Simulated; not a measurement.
Geometry (Å), basis aug-cc-pV(D+d)Z:
```xyz
5

Si     0.23221    -0.14229     0.35668
F     -0.90079    -0.95745    -0.40826
F      0.39677     1.26628    -0.36593
H      1.49824    -0.87873     0.23656
H     -0.21302     0.09123     1.73757
```

Output of a run of the program:

```
WARN dft: RAYON_NUM_THREADS=1 ignored (pool sized by the plan → 1); use --threads N
Functional definition: HF
integrals: 0.18 GiB planned
932 factors; integrals over basis functions are off by at most 3.6e-4 eV
mean field: 0.36 GiB planned
mean field evaluation 1: about -13298.4636 eV, gradient 2.4e1 eV
mean field evaluation 2: about -13298.4783 eV, gradient 2.4e1 eV
mean field evaluation 4: about -13301.1585 eV, gradient 2.7e0 eV
mean field evaluation 8: about -13301.2785 eV, gradient 2.0e-1 eV
mean field evaluation 16: about -13301.2875 eV, gradient 5.8e-1 eV
mean field evaluation 32: about -13301.3011 eV, gradient 5.8e-3 eV
mean field evaluation 64: about -13301.2794 eV, gradient 4.5e-3 eV
mean field evaluation 96: about -13301.1181 eV, gradient 2.8e0 eV
mean field evaluation 128: about -13299.6747 eV, gradient 7.5e0 eV
mean field evaluation 160: about -13301.1170 eV, gradient 1.8e0 eV
mean field evaluation 192: about -13301.2054 eV, gradient 1.8e-3 eV
mean field evaluation 224: about -13301.0469 eV, gradient 1.4e0 eV
mean field evaluation 256: about -13300.5498 eV, gradient 1.5e0 eV
mean field evaluation 288: about -13299.5991 eV, gradient 5.9e-3 eV
mean field evaluation 320: about -13299.6329 eV, gradient 1.5e0 eV
mean field evaluation 352: about -13299.4538 eV, gradient 2.5e0 eV
mean field evaluation 384: about -13299.2862 eV, gradient 4.7e0 eV
mean field evaluation 416: about -13299.4041 eV, gradient 4.1e0 eV
mean field evaluation 448: about -13297.8459 eV, gradient 4.7e0 eV
mean field evaluation 480: about -13298.7261 eV, gradient 4.0e-2 eV
mean field evaluation 512: about -13296.5382 eV, gradient 1.6e1 eV
mean field evaluation 544: about -13297.5903 eV, gradient 2.4e1 eV
mean field evaluation 576: about -13301.2054 eV, gradient 2.3e-3 eV
mean field evaluation 608: about -13298.5183 eV, gradient 3.0e0 eV
mean field evaluation 640: about -13299.5991 eV, gradient 4.6e-4 eV
mean field evaluation 672: about -13298.1471 eV, gradient 1.1e-2 eV
mean field evaluation 704: about -13297.4064 eV, gradient 1.0e-1 eV
mean field evaluation 736: about -13298.5045 eV, gradient 3.7e-3 eV
mean field evaluation 768: about -13298.1557 eV, gradient 1.1e0 eV
mean field evaluation 800: about -13294.2283 eV, gradient 2.4e1 eV
mean field evaluation 832: about -13300.6673 eV, gradient 8.0e-1 eV
mean field evaluation 864: about -13298.2387 eV, gradient 1.1e-1 eV
mean field evaluation 896: about -13298.1304 eV, gradient 3.9e-1 eV
mean field evaluation 928: about -13301.2054 eV, gradient 3.2e-6 eV
mean field evaluation 960: about -13298.2208 eV, gradient 1.7e-1 eV
mean field -13301.30112725 eV, -488.8138004806 hartree, gradient 3.7e-6 eV, S^2 2.025609; 25 other end points of the search recorded, 0 dependent functions left out
determinant -13301.30112725 eV, -488.8138004806 hartree, with singles and doubles -13315.91555542 eV, -489.3508708099 hartree
determinant -13301.29878808 eV, -488.8137145178 hartree, with singles and doubles -13315.93420213 eV, -489.3515560639 hartree
determinant -13301.27942149 eV, -488.8130028086 hartree, with singles and doubles -13315.99662822 eV, -489.3538501804 hartree
determinant -13301.20544479 eV, -488.8102842153 hartree, with singles and doubles -13315.79241146 eV, -489.3463453528 hartree
determinant -13300.64653162 eV, -488.7897445351 hartree, with singles and doubles -13314.94150344 eV, -489.3150750598 hartree
determinant -13300.54409943 eV, -488.7859802214 hartree, with singles and doubles -13315.04515373 eV, -489.3188841380 hartree
determinant -13299.59908997 eV, -488.7512517645 hartree, with singles and doubles -13313.94640621 eV, -489.2785059113 hartree
determinant -13299.47780491 eV, -488.7467946207 hartree, with singles and doubles -13313.12806290 eV, -489.2484323492 hartree
determinant -13298.72617832 eV, -488.7191728528 hartree, with singles and doubles -13313.90600929 eV, -489.2770213518 hartree
determinant -13298.50449220 eV, -488.7110260382 hartree, with singles and doubles -13313.59914095 eV, -489.2657441485 hartree
determinant -13298.23980489 eV, -488.7012989590 hartree, with singles and doubles -13312.85602148 eV, -489.2384350114 hartree
determinant -13298.14713885 eV, -488.6978935447 hartree, with singles and doubles -13312.77594509 eV, -489.2354922584 hartree
determinant -13301.30112725 eV, -488.8138004806 hartree, with singles and doubles -13315.99883671 eV, -489.3539313410 hartree
determinant -13301.29878808 eV, -488.8137145178 hartree, with singles and doubles -13316.00749587 eV, -489.3542495592 hartree
determinant -13301.27942149 eV, -488.8130028086 hartree, with singles and doubles -13316.00799622 eV, -489.3542679468 hartree
determinant -13301.20544479 eV, -488.8102842153 hartree, with singles and doubles -13315.81384293 eV, -489.3471329450 hartree
7 core orbitals not correlated
reference -13301.27942149 eV, -488.8130028086 hartree; 11, 9 occupied and 78, 80 virtual orbitals, 932 factors
second order -14.23740770 eV of doubles, -0.00000000 eV of singles
coupled cluster: 0.57 GiB planned
cycle   1  -14.72857441 eV  change    3.2e-7 eV  update   2.2e-6
perturbative correction -0.43744758 eV, -0.0160759020 hartree
Total energy: -13316.44544348 eV, -489.3703438369 hartree
```

### Question
Write an input that produces this run.

### Answer
This is not unique; one that fits is 
```yaml
crystal:
  periodic: [false, false, false]
  atoms:
    - {symbol: Si, position_ang: [0.23221123, -0.14228547, 0.35668380]}
    - {symbol: F, position_ang: [-0.90078658, -0.95744892, -0.40825915]}
    - {symbol: F, position_ang: [0.39676744, 1.26628240, -0.36593023]}
    - {symbol: H, position_ang: [1.49823902, -0.87873003, 0.23656190]}
    - {symbol: H, position_ang: [-0.21302390, 0.09122531, 1.73756926]}
basis:
  gaussian:
    orbitals: aug-cc-pV_D+d_Z.json
magnetization: {spin_polarized: true, initial_magnetization: 2}
correlation: {method: ccsd_t, electrons: outside_noble_gas}
``` A basis named .json is the Basis Set Exchange file of that set.

The run is a single point on the triplet of SiH₂F₂, an excited state; the ground state is a closed-shell singlet. The coupled-cluster reference (−13301.279 eV) is a saddle point of unrestricted Hartree–Fock, not the lowest determinant found (−13301.301 eV). Of the determinants tried, it gives the lowest energy with singles and doubles, by a very small margin.

Keys are those of the program.
